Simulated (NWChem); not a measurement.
System: CH₇GaO; SMILES of its parts OC.[GaH3]

The following NWChem deck was run.

```
start job
memory heap 200 mb stack 900 mb global 1100 mb
geometry units angstroms noautoz
  Ga    -0.005861    -0.881534     0.059920
  H     -1.117132    -1.050563    -1.053263
  H      1.447416    -1.473848    -0.166709
  H     -0.476641    -0.621488     1.558131
  C     -0.400910     2.200501    -0.062908
  O      0.560064     1.174003    -0.380152
  H     -0.652396     2.189936     1.002543
  H     -1.290337     1.971080    -0.649987
  H     -0.008908     3.179042    -0.356742
  H      1.384357     1.338566     0.106464
end
basis spherical
  * library def2-svp
end
dft
  xc m05-2x
  iterations 150
  mulliken
end
task dft energy
```

Excerpt of the output:

```
             Northwest Computational Chemistry Package (NWChem) 7.3.0
             --------------------------------------------------------

 C1  symmetry detected

                             Geometry "geometry" -> ""
                             -------------------------

 Output coordinates in angstroms (scale by  1.889725989 to convert to a.u.)

  No.       Tag          Charge          X              Y              Z
 ---- ---------------- ---------- -------------- -------------- --------------
    1 Ga                  31.0000    -0.04185115    -0.90008275    -0.00470571
    2 H                    1.0000    -0.76599626    -0.96198654    -1.40985774
    3 H                    1.0000     1.41886219    -1.49252721     0.16715678
    4 H                    1.0000    -0.94328751    -0.75639770     1.29938824
    5 C                    6.0000    -0.41558022     2.18700432     0.01290693
    6 O                    8.0000     0.60748812     1.17624562    -0.08461715
    7 H                    1.0000    -0.97502918     2.09317683     0.94925939
    8 H                    1.0000    -1.08530915     2.01886955    -0.83063915
    9 H                    1.0000     0.03577996     3.18057828    -0.06852555
   10 H                    1.0000     1.24594188     1.28886112     0.63859071

 Effective nuclear repulsion energy (a.u.)     192.7593870582

                                 NWChem DFT Module
                                 -----------------

 Summary of "ao basis" -> "ao basis" (spherical)
 ------------------------------------------------------------------------------
       Tag                 Description            Shells   Functions and Types
 ---------------- ------------------------------  ------  ---------------------
 Ga                         def2-svp                12       32   5s4p3d
 H                          def2-svp                 3        5   2s1p
 C                          def2-svp                 6       14   3s2p1d
 O                          def2-svp                 6       14   3s2p1d

            General Information
            -------------------
          SCF calculation type: DFT
          Wavefunction type:  closed shell.
          No. of atoms     :    10
          No. of electrons :    52
           Alpha electrons :    26
            Beta electrons :    26
          Charge           :     0
          Spin multiplicity:     1
          Use of symmetry is: off; symmetry adaption is: off
          Maximum number of iterations: 150
          AO basis - number of functions:    95
                     number of shells:    45
          Convergence on energy requested:  1.00D-06
          Convergence on density requested:  1.00D-05
          Convergence on gradient requested:  5.00D-04

              XC Information
              --------------
                       M05-2X Method XC Functional
                     Hartree-Fock (Exact) Exchange  0.560
                M05-2X metaGGA Exchange Functional  0.440
                      M05-2X Correlation Potential  1.000

             Grid Information
             ----------------
          Grid used for XC integration:  medium
          Radial quadrature: Mura-Knowles
          Angular quadrature: Lebedev.
          Tag              B.-S. Rad. Rad. Pts. Rad. Cut. Ang. Pts.
          ---              ---------- --------- --------- ---------
          Ga                  1.30      112          11.0       590
          H                   0.35       45          12.0       434
          C                   0.70       49          11.0       434
          O                   0.60       49           8.0       434
          Grid pruning is: on
          Number of quadrature shells:   525
          Spatial weights used:  Erf1

      Superposition of Atomic Density Guess
      -------------------------------------

 Sum of atomic energies:       -2038.78677851

      Non-variational initial energy
      ------------------------------

 Total energy =   -2039.947980
 1-e energy   =   -3224.897812
 2-e energy   =     992.190445
 HOMO         =      -0.343824
 LUMO         =       0.023452

     ---------------------------------------------
      Total Density - Mulliken Population Analysis
     ---------------------------------------------

    Atom       Charge   Shell Charges
 -----------   ------   -------------------------------------------------------
    1 Ga  31    30.52   2.00  2.00  2.00  0.98  0.23  6.00  5.98  0.76  0.53  8.09  1.83  0.12
    2 H    1     1.21   0.71  0.50  0.01
    3 H    1     1.21   0.71  0.50  0.01
    4 H    1     1.22   0.71  0.50  0.01
    5 C    6     5.86   1.99  0.92  0.22  1.83  0.86  0.04
    6 O    8     8.57   1.99  1.08  0.65  2.95  1.89  0.01
    7 H    1     0.92   0.69  0.21  0.02
    8 H    1     0.92   0.69  0.20  0.02
    9 H    1     0.92   0.69  0.21  0.02
   10 H    1     0.64   0.52  0.06  0.05

   convergence    iter        energy       DeltaE   RMS-Dens  Diis-err
 ---------------- ----- ----------------- --------- --------- ---------
 d= 0,ls=0.0,diis     1  -2041.8958791665 -2.23D+03  5.17D-03  2.84D-01
 d= 0,ls=0.0,diis     2  -2041.9209159344 -2.50D-02  2.08D-03  1.17D-01
 d= 0,ls=0.0,diis     3  -2041.9304587581 -9.54D-03  6.95D-04  1.53D-02
 d= 0,ls=0.0,diis     4  -2041.9318103189 -1.35D-03  1.80D-04  7.85D-04
 d= 0,ls=0.0,diis     5  -2041.9318884871 -7.82D-05  4.43D-05  3.99D-05
  Resetting Diis
 d= 0,ls=0.0,diis     6  -2041.9318929207 -4.43D-06  1.11D-05  1.62D-06
 d= 0,ls=0.0,diis     7  -2041.9318930691 -1.48D-07  4.06D-06  2.96D-07

         Total DFT energy =    -2041.931893069076
      One electron energy =    -3227.020651779919
           Coulomb energy =     1083.887353257674
    Exchange-Corr. energy =      -91.557981605061
 Nuclear repulsion energy =      192.759387058229

 Numeric. integr. density =       52.000032530409

                       DFT Final Molecular Orbital Analysis
                       ------------------------------------

 Vector   24  Occ=2.000000D+00  E=-4.141834D-01
              MO Center=  1.8D-01,  9.4D-01, -2.6D-02, r^2= 3.2D+00
   Bfn.  Coefficient  Atom+Function         Bfn.  Coefficient  Atom+Function
  ----- ------------  ---------------      ----- ------------  ---------------
    66      0.318036   6 O  py               67     -0.273406   6 O  pz
    65      0.262461   6 O  px               69      0.248021   6 O  py
    70     -0.213885   6 O  pz                4      0.205688   1 Ga s
    68      0.205447   6 O  px               86     -0.195194   9 H  s
    76      0.189296   7 H  s                52     -0.137482   5 C  py

 Vector   25  Occ=2.000000D+00  E=-3.283783D-01
              MO Center=  3.2D-01, -1.1D+00, -3.6D-01, r^2= 2.7D+00
   Bfn.  Coefficient  Atom+Function         Bfn.  Coefficient  Atom+Function
  ----- ------------  ---------------      ----- ------------  ---------------
    38      0.334949   3 H  s                33     -0.294286   2 H  s
    12      0.239323   1 Ga px               39      0.236376   3 H  s
    34     -0.204259   2 H  s                 9     -0.146025   1 Ga px
    15      0.145490   1 Ga px               14      0.138906   1 Ga pz
    11     -0.084685   1 Ga pz               17      0.084048   1 Ga pz

 Vector   26  Occ=2.000000D+00  E=-3.246577D-01
              MO Center= -4.7D-01, -8.6D-01,  4.0D-01, r^2= 2.7D+00
   Bfn.  Coefficient  Atom+Function         Bfn.  Coefficient  Atom+Function
  ----- ------------  ---------------      ----- ------------  ---------------
    43      0.363579   4 H  s                44      0.273822   4 H  s
    14      0.242161   1 Ga pz               33     -0.213373   2 H  s
    34     -0.164973   2 H  s                11     -0.147732   1 Ga pz
    38     -0.148101   3 H  s                17      0.128451   1 Ga pz
    12     -0.126200   1 Ga px               39     -0.118146   3 H  s

 Vector   27  Occ=0.000000D+00  E= 3.104820D-02
              MO Center=  1.8D-01, -3.4D-01,  2.0D-01, r^2= 5.7D+00
   Bfn.  Coefficient  Atom+Function         Bfn.  Coefficient  Atom+Function
  ----- ------------  ---------------      ----- ------------  ---------------
    16      0.736806   1 Ga py               64     -0.613851   6 O  s
    50     -0.459824   5 C  s                92      0.391488  10 H  s
    13      0.226267   1 Ga py               15      0.208511   1 Ga px
    54      0.204626   5 C  px               77      0.202705   7 H  s
    87      0.177610   9 H  s                82      0.171236   8 H  s

 Vector   28  Occ=0.000000D+00  E= 9.584976D-02
              MO Center=  5.6D-01,  3.5D-01,  5.5D-01, r^2= 7.3D+00
   Bfn.  Coefficient  Atom+Function         Bfn.  Coefficient  Atom+Function
  ----- ------------  ---------------      ----- ------------  ---------------
    92      0.987443  10 H  s                50     -0.864709   5 C  s
    87      0.667457   9 H  s                 5      0.627295   1 Ga s
    16     -0.595627   1 Ga py               64     -0.450066   6 O  s
    44     -0.437881   4 H  s                77      0.376230   7 H  s
    17      0.339962   1 Ga pz               39     -0.329534   3 H  s

 Vector   29  Occ=0.000000D+00  E= 1.103548D-01
              MO Center= -5.4D-01,  1.3D+00,  6.1D-02, r^2= 7.2D+00
   Bfn.  Coefficient  Atom+Function         Bfn.  Coefficient  Atom+Function
  ----- ------------  ---------------      ----- ------------  ---------------
    50      1.988563   5 C  s                87     -1.021682   9 H  s
    82     -0.865236   8 H  s                15      0.841888   1 Ga px
    39     -0.804675   3 H  s                77     -0.759785   7 H  s
    64     -0.424630   6 O  s                34      0.418623   2 H  s
    17      0.399893   1 Ga pz                4      0.292274   1 Ga s

     ---------------------------------------------
      Total Density - Mulliken Population Analysis
     ---------------------------------------------

    Atom       Charge   Shell Charges
 -----------   ------   -------------------------------------------------------
    1 Ga  31    30.67   2.00  2.00  1.99  0.94  0.20  6.00  5.98  0.94  0.56  8.07  1.83  0.16
    2 H    1     1.17   0.70  0.46  0.01
    3 H    1     1.17   0.70  0.46  0.01
    4 H    1     1.18   0.70  0.47  0.01
    5 C    6     5.90   1.99  0.88  0.18  2.05  0.76  0.05
    6 O    8     8.36   1.99  1.05  0.68  2.89  1.74  0.01
    7 H    1     0.93   0.74  0.16  0.02
    8 H    1     0.92   0.74  0.15  0.02
    9 H    1     0.94   0.75  0.17  0.02
   10 H    1     0.76   0.66  0.04  0.06

     -------------------------------------------
      Total Density - Lowdin Population Analysis
     -------------------------------------------

    Atom       Charge   Shell Charges
 -----------   ------   -------------------------------------------------------
    1 Ga  31    30.94   2.00  2.00  1.94  0.66  0.35  5.99  5.84  1.08  0.85  7.81  2.01  0.42
    2 H    1     1.12   0.61  0.49  0.02
    3 H    1     1.12   0.61  0.49  0.02
    4 H    1     1.12   0.61  0.50  0.02
    5 C    6     5.91   1.96  0.57  0.31  1.83  1.12  0.11
    6 O    8     8.02   1.97  0.86  0.56  2.72  1.88  0.02
    7 H    1     0.97   0.65  0.26  0.07
    8 H    1     0.96   0.64  0.25  0.07
    9 H    1     0.97   0.65  0.26  0.07
   10 H    1     0.88   0.55  0.16  0.17

     Multipole analysis of the density
     ---------------------------------

     L   x y z        total         alpha         beta         nuclear
     -   - - -        -----         -----         ----         -------
     0   0 0 0     -0.000000    -26.000000    -26.000000     52.000000

     1   1 0 0      0.167511      0.083755      0.083755     -0.000000
     1   0 1 0      1.685976      0.842988      0.842988      0.000000
     1   0 0 1      0.407774      0.203887      0.203887     -0.000000

     2   2 0 0    -24.657089    -32.352955    -32.352955     40.048822
     2   1 1 0      0.820054      3.532439      3.532439     -6.244824
     2   1 0 1      1.449002     -0.031229     -0.031229      1.511460
     2   0 2 0    -19.422339   -168.338976   -168.338976    317.255613
     2   0 1 1      1.197153     -0.371799     -0.371799      1.940751
     2   0 0 2    -25.904303    -23.248539    -23.248539     20.592775
```

Level: M05-2X/def2-SVP. All runs use the structure optimised with B3LYP/6-31G* (spherical d).
